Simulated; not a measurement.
Ionisation ladder of oxygen, from O+ to O3+. Each ion is in the ground configuration listed by NIST, and IE = E(next ion) - E(this ion). Calculated with a radial shooting solver on a logarithmic mesh with Libxc functionals: scalar-relativistic Kohn-Sham, r2SCAN, spin-polarised, spherical densities, finite nucleus; open shells are filled with parallel spins first; meta-GGA in the generalised Kohn-Sham scheme; Fermi nuclear charge, rms radius 2.6991 fm.

species	configuration	E (hartree)	IE, Delta-SCF (eV)	-e(HOMO) (eV)	HOMO	<r> HOMO (bohr)	IE, NIST (eV)	kind	error (eV)
O+	[He] 2s2 2p3	-74.61678	36.322	27.293	2p up	1.08	35.121	exp.	+1.201
O2+	[He] 2s2 2p2	-73.28197	55.900	45.759	2p up	0.985	54.936	semi-emp.	+0.965
O3+	[He] 2s2 2p1	-71.22767	77.195	66.338	2p up	0.915	77.414	exp.	-0.219

Reference values: NIST Atomic Spectra Database (exp. = measured, semi-emp. = semi-empirical, theory = theoretical value adopted there). The ionisation energy per charge of the ion left behind rises most, in proportion, at O3+ ([He] 2s2 2p1), from 18.633 to 19.299 eV. Against the entries that are not theoretical the mean signed error is +1.6 % and the largest +3.4 %. Open shells are spherical and high-spin; term and fine-structure splittings are not resolved.

Run times: 4 timed runs behind this needed 0.08 to 4.3 s of wall time each, on one thread (processor not recorded).
